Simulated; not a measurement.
Values are calculated unless marked as measured or tabulated.
Isoelectronic series with 23 electrons, all held in the configuration [Ar] 3d5, which need not be the ground one along the series. Code: a radial shooting solver on a logarithmic mesh with Libxc functionals. Model: scalar-relativistic Kohn-Sham, r2SCAN, spin-unpolarised, spherical densities, finite nucleus; meta-GGA in the generalised Kohn-Sham scheme; Fermi nuclear charge, rms radius of each element as measured or else 0.836 A^(1/3) + 0.57 fm. Total energies (hartree) and mean radii <r> (bohr) (* marks an orbital that is empty in some or all of the ions):

| ion | E (hartree) | 4p* | 4s* | 3d | 3p | 3s |
|---|---|---|---|---|---|---|
| Au56+ | -16083.8089 | 0.3455 | 0.3389 | 0.1566 | 0.1753 | 0.1761 |
| Po61+ | -18517.8251 | 0.3187 | 0.3112 | 0.1451 | 0.1622 | 0.1619 |
| Ac66+ | -21175.0774 | 0.2954 | 0.2868 | 0.1352 | 0.1507 | 0.1492 |
| Pu71+ | -24073.3235 | 0.2751 | 0.2652 | 0.1264 | 0.1406 | 0.1379 |
| Es76+ | -27237.3131 | 0.2570 | 0.2457 | 0.1187 | 0.1315 | 0.1275 |
| Rf81+ | -30692.9629 | 0.2409 | 0.2280 | 0.1118 | 0.1234 | 0.1181 |
| Mt86+ | -34477.2912 | 0.2264 | 0.2118 | 0.1056 | 0.1160 | 0.1093 |
| Fl91+ | -38635.0603 | 0.2133 | 0.1969 | 0.09994 | 0.1093 | 0.1011 |

Cost: 8 timed runs behind this needed 0.07 to 0.08 s of wall time each (median 0.07 s), on one thread (processor not recorded).
